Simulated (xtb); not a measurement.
xtb input (GFN2-xTB):

```bash
xtb mol.xyz --gfn 2 --ohess tight --chrg 0 --uhf 1
```
mol.xyz:
```
15

C     -2.26208174    -0.17959277    -0.05369526
C     -0.90224312    -0.51307273    -0.55904534
C      0.20010623     0.15306372     0.25011979
C      1.63350006    -0.17706054    -0.23311924
C      2.68365968     0.38918072     0.56702746
O      2.47598881     1.11274319     1.57233236
H     -2.38408051    -0.59259615     0.89516098
H     -2.99518324    -0.65909947    -0.74611478
H     -2.48259690     0.90886578    -0.13935239
H     -0.71152792    -1.59685084    -0.64864269
H     -0.74426002    -0.14207356    -1.60442709
H      0.12209785    -0.22264448     1.29414689
H      0.03113106     1.22585858     0.32538184
H      1.76056229     0.19820873    -1.26188374
H      3.67738777     0.24514885     0.26212087
```

Output:

```
           -------------------------------------------------
          |                Calculation Setup                |
           -------------------------------------------------

           -------------------------------------------------
          |                 G F N 2 - x T B                 |
           -------------------------------------------------

        Reference                      10.1021/acs.jctc.8b01176
      * Hamiltonian:
        H0-scaling (s, p, d)           1.850000    2.230000    2.230000
        zeta-weighting                 0.500000
      * Dispersion:
        s8                             2.700000
        a1                             0.520000
        a2                             5.000000
        s9                             5.000000
      * Repulsion:
        kExp                           1.500000    1.000000
        rExp                           1.000000
      * Coulomb:
        alpha                          2.000000
        third order                    shell-resolved
        anisotropic                    true
        a3                             3.000000
        a5                             4.000000
        cn-shift                       1.200000
        cn-exp                         4.000000
        max-rad                        5.000000

          ...................................................
          :                      SETUP                      :
          :.................................................:
          :  # basis functions                  33          :
          :  # atomic orbitals                  33          :
          :  # shells                           21          :
          :  # electrons                        35          :
          :  max. iterations                   250          :
          :  Hamiltonian                  GFN2-xTB          :
          :  restarted?                      false          :
          :  GBSA solvation                  false          :
          :  PC potential                    false          :
          :  electronic temp.          300.0000000     K    :
          :  accuracy                    1.0000000          :
          :  -> integral cutoff          0.2500000E+02      :
          :  -> integral neglect         0.1000000E-07      :
          :  -> SCF convergence          0.1000000E-05 Eh   :
          :  -> wf. convergence          0.1000000E-03 e    :
          :  Broyden damping             0.4000000          :
          :  net charge                          0          :
          :  unpaired electrons                  1          :
          ...................................................

 iter      E             dE          RMSdq      gap      omega  full diag
   1    -19.4301316 -0.194301E+02  0.422E+00    3.90       0.0  T
   2    -19.4642443 -0.341128E-01  0.197E+00    3.57       1.0  T
   3    -19.4658927 -0.164836E-02  0.196E+00    3.39       1.0  T
   4    -19.4859305 -0.200378E-01  0.578E-01    3.66       1.0  T
   5    -19.4871974 -0.126694E-02  0.249E-01    3.48       1.0  T
   6    -19.4876242 -0.426810E-03  0.769E-02    3.56       1.0  T
[...]
   1 H    6 C           8     1.0899867     1.0999713     1.0795863
   6 C    6 C           4     1.4852985     1.5324882     1.4156414
   6 C    8 O           1     1.2277790     1.2277790     1.2277790

           -------------------------------------------------
          |               Frequency Printout                |
           -------------------------------------------------
 projected vibrational frequencies (cm⁻¹)
eigval :       -0.00    -0.00    -0.00    -0.00     0.00     0.00
eigval :       39.77    82.53   155.00   233.51   251.22   308.54
eigval :      395.42   598.30   676.22   770.16   848.41   890.57
eigval :      932.51  1011.51  1058.37  1095.06  1104.75  1170.74
eigval :     1194.88  1246.89  1261.23  1335.87  1378.23  1399.50
eigval :     1416.71  1420.11  1488.91  1499.91  1502.50  1576.64
Molecule has no symmetry elements
It seems to be the C1 point group
eigval :     2781.29  2861.43  2968.00  2978.04  2989.46  3033.88
eigval :     3039.18  3043.36  3084.04
 reduced masses (amu)
   1: 12.26   2: 10.19   3: 10.21   4: 13.44   5: 10.78   6:  9.73   7:  8.44   8:  8.53
   9: 10.08  10:  2.38  11:  9.04  12:  9.00  13:  9.16  14:  3.20  15:  9.85  16:  3.57
  17:  4.62  18:  4.86  19:  6.03  20:  5.10  21:  7.49  22:  7.63  23:  6.93  24:  5.82
  25:  4.59  26:  4.08  27:  2.43  28:  4.73  29:  3.17  30:  8.36  31:  3.10  32:  2.71
  33:  1.90  34:  1.54  35:  1.59  36: 13.30  37:  1.68  38:  1.75  39:  1.72  40:  1.91
  41:  1.52  42:  1.88  43:  1.95  44:  1.34  45:  1.82
 IR intensities (km·mol⁻¹)
   1:  1.66   2:  0.38   3:  0.43   4:  1.73   5:  2.46   6:  1.96   7:  2.10   8:  2.12
   9:  6.49  10:  0.44  11:  7.56  12:  6.75  13:  1.68  14:  8.30  15:  8.84  16: 30.20
  17:  9.80  18: 10.46  19:  5.06  20:  9.96  21:  8.26  22:  1.97  23: 19.06  24:  1.33
  25:  7.93  26:  5.11  27:  0.60  28:  8.33  29: 14.47  30:  0.51  31:  5.15  32: 14.75
  33:  0.23  34:  4.42  35:  3.08  36:181.17  37:161.51  38:  5.45  39:  4.29  40: 33.19
  41: 26.14  42: 45.35  43: 39.35  44: 23.05  45: 26.87
 Raman intensities (Ä⁴*amu⁻¹)
   1:  0.00   2:  0.00   3:  0.00   4:  0.00   5:  0.00   6:  0.00   7:  0.00   8:  0.00
   9:  0.00  10:  0.00  11:  0.00  12:  0.00  13:  0.00  14:  0.00  15:  0.00  16:  0.00
  17:  0.00  18:  0.00  19:  0.00  20:  0.00  21:  0.00  22:  0.00  23:  0.00  24:  0.00
  25:  0.00  26:  0.00  27:  0.00  28:  0.00  29:  0.00  30:  0.00  31:  0.00  32:  0.00
  33:  0.00  34:  0.00  35:  0.00  36:  0.00  37:  0.00  38:  0.00  39:  0.00  40:  0.00
  41:  0.00  42:  0.00  43:  0.00  44:  0.00  45:  0.00
 output can be read by thermo (or use thermo option).
 writing <g98.out> molden fake output.
 recommended (thermochemical) frequency scaling factor: 1.0
           -------------------------------------------------
          |             Thermodynamic Functions             |
           -------------------------------------------------

c1  symmetry found (for desy threshold:  0.10E+00) used in thermo

          ...................................................
          :                      SETUP                      :
          :.................................................:
          :  # frequencies                          39      :
          :  # imaginary freq.                       0      :
          :  linear?                             false      :
          :  only rotor calc.                    false      :
          :  symmetry                               c1      :
          :  rotational number                       1      :
          :  scaling factor                  1.0000000      :
          :  rotor cutoff                   50.0000000 cm⁻¹ :
          :  imag. cutoff                  -20.0000000 cm⁻¹ :
          :.................................................:

    mode    ω/cm⁻¹     T·S(HO)/kcal·mol⁻¹    T·S(FR)/kcal·mol⁻¹   T·S(vib)
   ------------------------------------------------------------------------
       1     39.77    -1.57143 ( 28.58%)    -1.12387 ( 71.42%)    -1.25179
       2     82.53    -1.14187 ( 88.13%)    -0.90786 ( 11.87%)    -1.11408
       3    155.00    -0.77814 ( 98.93%)    -0.72125 (  1.07%)    -0.77753
       4    233.51    -0.55211 ( 99.79%)    -0.59989 (  0.21%)    -0.55221
       5    251.22    -0.51340 ( 99.84%)    -0.57824 (  0.16%)    -0.51351
   ------------------------------------------------------------------------

   temp. (K)  partition function   enthalpy   heat capacity  entropy
                                   cal/mol     cal/K/mol   cal/K/mol   J/K/mol
 298.15  VIB   130.                 2982.750     18.707     18.510
         ROT  0.182E+06              888.752      2.981     27.046
         INT  0.236E+08             3871.502     21.688     45.556
         TR   0.760E+27             1481.254      4.968     39.220
         TOT                        5352.7561    26.6562    84.7766   354.7054

       T/K    H(0)-H(T)+PV         H(T)/Eh          T*S/Eh         G(T)/Eh
Note: The following floating-point exceptions are signalling: IEEE_UNDERFLOW_FLAG IEEE_DENORMAL
normal termination of xtb
   ------------------------------------------------------------------------
    298.15    0.853016E-02    0.134109E+00    0.402801E-01    0.938287E-01
   ------------------------------------------------------------------------

         :::::::::::::::::::::::::::::::::::::::::::::::::::::
         ::                  THERMODYNAMIC                  ::
         :::::::::::::::::::::::::::::::::::::::::::::::::::::
         :: total free energy         -19.185261357343 Eh   ::
         ::.................................................::
         :: total energy              -19.279090084732 Eh   ::
         :: zero point energy           0.125578674113 Eh   ::
         :: G(RRHO) w/o ZPVE           -0.031749946723 Eh   ::
         :: G(RRHO) contrib.            0.093828727390 Eh   ::
         :::::::::::::::::::::::::::::::::::::::::::::::::::::

optimized geometry written to: xtbopt.xyz

           -------------------------------------------------
          | TOTAL ENERGY              -19.279090084732 Eh   |
          | TOTAL ENTHALPY            -19.144981250735 Eh   |
          | TOTAL FREE ENERGY         -19.185261357343 Eh   |
          | GRADIENT NORM               0.000123697231 Eh/α |
          | HOMO-LUMO GAP               4.462944920837 eV   |
           -------------------------------------------------

------------------------------------------------------------------------
------------------------------------------------------------------------
 total:
 SCF:
 ANC optimizer:
 analytical hessian:
```
